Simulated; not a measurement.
Consider the formal exchange of groups at the Se–C bond: `C[Se]C(F)(F)F` + `FBBr` → `C[Se]BF` + `FC(F)(F)Br`.

Computed with an electronic-structure code on PBE0-D4/def2-TZVP structures; ΔE is electronic, products minus reactants. CCSD(T)/CBS adds triple-zeta CCSD(T) − MP2 to the extrapolated MP2 energy (def2 sets, frozen cores). For Br, Se outer-core shells are correlated without core-valence functions, which leaves a few kJ/mol of doubt a bond. Scalar relativity is left out up to krypton. Each species was taken in one conformer, which may not be the lowest.

```json
{"level": "HF/def2-SVP", "ΔE (kcal/mol)": "10.9"}
{"level": "MP2/def2-TZVPP", "ΔE (kcal/mol)": "8.5"}
```

(1) What does CCSD(T)/CBS give? (Best estimate.)

Largest T1 diagnostic among the species: 0.012.

## Answers

(1) The calculation gave: +8.8 kcal/mol. The listed levels differ from it by 2.1, -0.3 kcal/mol.

Leaving LDA and LC-ωPBE aside and taking each functional with its dispersion term where it has one, the values, not all of them listed here, spread over 2.4 kcal/mol, from PBE-D4 to BHLYP-D4. From BLYP to BHLYP (50 % exact exchange), in def2-TZVPP and without D4, ΔE moves by +1.5 kcal/mol. In def2-TZVPP, CCSD(T) changes the Hartree–Fock value by −1.8 kcal/mol (the triples alone add −0.4 kcal/mol) and MP2 changes it by −1.8 kcal/mol.

CCSD(T)/CBS has its own doubt, a few kJ/mol and more with outer-core shells, so smaller differences from it don't rank the levels.

Wall-clock times of runs on species here (4 to 9 atoms): PBE-D4/def2-TZVPP single point (4 runs), 1.1 to 2.6 s each; LC-wPBE/def2-TZVPP single point (2 runs), 1.8 to 3.7 s each; PBE0-D4/def2-TZVP relaxation (4 runs), 11 to 28 s each; PBE0-D4/def2-TZVP vibrational analysis (4 runs), 26 s to 2.4 min each. They ran on 2 to 4 threads of Arm Neoverse V2 (where recorded). Some hosts were shared, so the times are rough. The program was a development build.
